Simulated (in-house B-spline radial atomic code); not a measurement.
Checks on a self-consistent run for Bk XVIII (Bk17+), [Ne] 3s2 (3p1/2)1 (3p3/2)4 3d10 4s2 4p6 4d10 4f14 5s1 5p6 5d10 5f2 6s2. Computed with an all-electron radial atomic-structure program (B-spline basis): Dirac-Hartree-Fock, average of the jj configuration, Fermi nucleus of rms radius 5.81532 fm.

```json
{"orbital": "1s1/2", "q": "2", "ε (Eh)": "-4891.44890", "<1/r>": "135.034", "<r²>": "0.000224745", "small-component weight": "0.14423"}
{"orbital": "2s1/2", "q": "2", "ε (Eh)": "-954.05876", "<1/r>": "34.5972", "<r²>": "0.00327422", "small-component weight": "0.03442"}
{"orbital": "2p1/2", "q": "2", "ε (Eh)": "-921.32439", "<1/r>": "34.5179", "<r²>": "0.00223661", "small-component weight": "0.034541"}
{"orbital": "2p3/2", "q": "4", "ε (Eh)": "-737.62094", "<1/r>": "24.2459", "<r²>": "0.00338437", "small-component weight": "0.028598"}
{"orbital": "3s1/2", "q": "2", "ε (Eh)": "-259.37186", "<1/r>": "12.5445", "<r²>": "0.0211202", "small-component weight": "0.011969"}
{"orbital": "3p1/2", "q": "1", "ε (Eh)": "-245.38462", "<1/r>": "12.4297", "<r²>": "0.0190125", "small-component weight": "0.011897"}
{"orbital": "3p3/2", "q": "4", "ε (Eh)": "-201.34411", "<1/r>": "9.72961", "<r²>": "0.0248135", "small-component weight": "0.0102"}
{"orbital": "3d3/2", "q": "4", "ε (Eh)": "-178.21480", "<1/r>": "9.61637", "<r²>": "0.0184954", "small-component weight": "0.01006"}
{"orbital": "3d5/2", "q": "6", "ε (Eh)": "-170.13650", "<1/r>": "9.09541", "<r²>": "0.0200514", "small-component weight": "0.0096334"}
{"orbital": "4s1/2", "q": "2", "ε (Eh)": "-80.00176", "<1/r>": "5.40184", "<r²>": "0.0959941", "small-component weight": "0.0044608"}
{"orbital": "4p1/2", "q": "2", "ε (Eh)": "-73.08288", "<1/r>": "5.32984", "<r²>": "0.0948149", "small-component weight": "0.004422"}
{"orbital": "4p3/2", "q": "4", "ε (Eh)": "-61.20120", "<1/r>": "4.39185", "<r²>": "0.119236", "small-component weight": "0.003749"}
{"orbital": "4d3/2", "q": "4", "ε (Eh)": "-50.38604", "<1/r>": "4.21946", "<r²>": "0.116201", "small-component weight": "0.003532"}
{"orbital": "4d5/2", "q": "6", "ε (Eh)": "-48.20550", "<1/r>": "4.03665", "<r²>": "0.123682", "small-component weight": "0.0033743"}
{"orbital": "4f5/2", "q": "6", "ε (Eh)": "-33.89578", "<1/r>": "3.79347", "<r²>": "0.112065", "small-component weight": "0.0030275"}
{"orbital": "4f7/2", "q": "8", "ε (Eh)": "-33.33416", "<1/r>": "3.72913", "<r²>": "0.115278", "small-component weight": "0.0029691"}
{"orbital": "5s1/2", "q": "1", "ε (Eh)": "-28.40110", "<1/r>": "2.45583", "<r²>": "0.391126", "small-component weight": "0.001532"}
{"orbital": "5p1/2", "q": "2", "ε (Eh)": "-25.25125", "<1/r>": "2.36382", "<r²>": "0.412115", "small-component weight": "0.0014556"}
{"orbital": "5p3/2", "q": "4", "ε (Eh)": "-22.08669", "<1/r>": "2.03204", "<r²>": "0.50598", "small-component weight": "0.0012351"}
{"orbital": "5d3/2", "q": "4", "ε (Eh)": "-17.60543", "<1/r>": "1.86591", "<r²>": "0.577038", "small-component weight": "0.0010792"}
{"orbital": "5d5/2", "q": "6", "ε (Eh)": "-17.08542", "<1/r>": "1.79791", "<r²>": "0.61058", "small-component weight": "0.0010275"}
{"orbital": "5f5/2", "q": "0.85714", "ε (Eh)": "-12.07147", "<1/r>": "1.52484", "<r²>": "0.799949", "small-component weight": "0.00077602"}
{"orbital": "5f7/2", "q": "1.1429", "ε (Eh)": "-11.98139", "<1/r>": "1.50424", "<r²>": "0.817364", "small-component weight": "0.0007611"}
{"orbital": "6s1/2", "q": "2", "ε (Eh)": "-12.67069", "<1/r>": "1.27088", "<r²>": "1.34771", "small-component weight": "0.00060664"}
```

Electron-electron repulsion V_ee = 10167.7961 hartree.

What total energy follows from the eigenvalues?

The eigenvalues count the repulsion twice, so E = Σqε - V_ee = -21688.696 - 10167.796 = -31856.492 hartree; the run printed -31856.492.

Does the Dirac virial theorem hold?

For a point nucleus E = -2c²Σq·w, with w the small-component weight. Here Σq·w = 0.8471 and c = 137.0360, so the ratio E/(-2c²Σq·w) is 1.001299; the finite nucleus accounts for the departure from 1.

What diamagnetic shielding (Lamb formula) and susceptibility (Langevin formula) do the radii give?

σ = (α²/3)Σq<1/r> = 846.609/(3·137.036²) = 15028 ppm, and χ = -0.79199×10⁻⁶·Σq<r²> = -13.91×10⁻⁶ cm³/mol with Σq<r²> = 17.566 bohr². Both are non-relativistic formulas without the paramagnetism of open shells; for so heavy an element the full relativistic shielding is larger by tens of per cent and can be twice as large.

Time and hardware: the calculation behind this took 1.4 s on one thread (processor not recorded).
